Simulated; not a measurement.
Geometry (Å), basis def2-TZVPP:
```xyz
3

Zn    -0.57688     0.11435     0.25869
F      0.81343     0.55643    -1.09146
F      1.10949    -0.93760     0.22916
```

Output of a run of the program:

```
WARN dft: RAYON_NUM_THREADS=1 ignored (pool sized by the plan → 1); use --threads N
Functional definition: PBE
integrals: 0.12 GiB planned
867 factors; integrals over basis functions are off by at most 9.8e-4 eV
mean field: 0.39 GiB planned
mean field evaluation 1: about -53817.5191 eV, gradient 9.2e1 eV
mean field evaluation 2: about -53817.5204 eV, gradient 9.2e1 eV
mean field evaluation 4: about -53831.1945 eV, gradient 8.3e1 eV
mean field evaluation 8: about -53841.1884 eV, gradient 7.6e-1 eV
mean field evaluation 16: about -53841.1867 eV, gradient 2.7e-4 eV
mean field evaluation 32: about -53839.2572 eV, gradient 1.3e1 eV
mean field evaluation 64: about -53836.1865 eV, gradient 3.5e0 eV
mean field -53841.18668650 eV, -1978.6271158618 hartree, gradient 4.5e-6 eV, S^2 2.003809; 3 other end points of the search recorded, 0 dependent functions left out
11 core orbitals not correlated
reference -53785.94645099 eV, -1976.5970746501 hartree; 14, 12 occupied and 101, 103 virtual orbitals, 867 factors
Total energy: -53823.49335316 eV, -1977.9768978545 hartree
```

Task: Write an input that produces this run.

Result: Several could match; the one computed here: 
Input:
```yaml
crystal:
  periodic: [false, false, false]
  atoms:
    - {symbol: Zn, position_ang: [-0.57687527, 0.11435215, 0.25869007]}
    - {symbol: F, position_ang: [0.81343053, 0.55642734, -1.09146355]}
    - {symbol: F, position_ang: [1.10948705, -0.93760116, 0.22916331]}
basis:
  gaussian:
    orbitals: def2-TZVPP
hamiltonian:
  xc: pbe
magnetization: {spin_polarized: true, initial_magnetization: 2}
correlation: {method: rpa, electrons: outside_noble_gas}
```
